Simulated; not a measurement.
`O=[CH][GeH3]` + `OC(F)(F)F` → `O=COC(F)(F)F` + GeH₄ at 500 K and 1 bar (substitution at a C–Ge bond).

Computed with an electronic-structure code on PBE0-D4/def2-TZVP structures; ΔE is electronic, products minus reactants. CCSD(T)/CBS is the MP2 limit (def2-TZVPP, def2-QZVPP) plus CCSD(T) − MP2 in def2-TZVPP, frozen cores. For Ge outer-core shells are correlated without core-valence functions, which leaves a few kJ/mol of doubt a bond. Scalar relativity is left out up to krypton. Each species was taken in one conformer, which may not be the lowest.

```
       species  CCSD(T)/CBS energy (Eh)  H − E (kJ/mol)  S (J/(mol·K))
`O=[CH][GeH3]`              -2191.69659           139.7          346.6
   `OC(F)(F)F`               -413.21409           107.2          331.6
`O=COC(F)(F)F`               -526.42431           142.8          385.0
          GeH₄              -2078.49493            99.4          244.6
```

H − E and S are ideal-gas, rigid-rotor, harmonic terms from PBE0-D4/def2-TZVP, for one conformer and one mirror image of each species. 1 Eh = 2625.50 kJ/mol, R = 8.31446 J/(mol·K).

Problem. By hand: ΔE, ΔH, ΔS and ΔG.

Solution. ΔE = (-526.42431) + (-2078.49493) − (-2191.69659) − (-413.21409) = -0.00856 Eh = -22.5 kJ/mol. Δ(H − E) = 142.8 + 99.4 − 139.7 − 107.2 = -4.7, so ΔH = -27.2 kJ/mol. ΔS = 385.0 + 244.6 − 346.6 − 331.6 = -48.6 J/(mol·K). ΔG = -27.2 − 500 × (-48.6)/1000 = -2.9 kJ/mol.

Problem. By hand: the equilibrium constant, and the temperature at which ΔG would vanish if ΔH and ΔS stayed fixed.

Solution. log₁₀ K = −ΔG/(RT ln 10) = 0.3. ΔG = 0 at ΔH/ΔS = 560 K.

TΔS isn't small against ΔH here. The sign of ΔG lies within the doubt. A doubt of 5 kJ/mol in ΔE shifts log₁₀ K by 0.5 here. Other conformers and mirror images would add mixing entropy, several J/(mol·K) or more a flexible species. These are equilibria of isolated gas molecules and say nothing of rates. Largest T1 diagnostic: 0.014 (customary marks: 0.02 for closed shells, 0.045 for open ones).

Wall-clock times of runs on species here (5 to 8 atoms): PBE0-D4/def2-TZVPP single point (4 runs), 0.7 to 2.5 s each on 2 to 4 threads; MP2/def2-QZVPP single point (3 runs), 7.5 to 18 s each on 2 to 4 threads; PBE0-D4/def2-TZVP relaxation (4 runs), 2.5 to 70 s each on 2 to 4 threads; CCSD(T)/def2-TZVPP single point (4 runs), 2.8 to 75 s each on 2 to 4 threads; CCSD(T)/def2-QZVPP single point, 33 s on 2 threads; PBE0-D4/def2-TZVP vibrational analysis (4 runs), 17 to 87 s each on 2 to 4 threads. They ran on AMD EPYC 9R45 or Intel Xeon Platinum 8259CL (where recorded). Some hosts were shared with other jobs. The program was a development build.
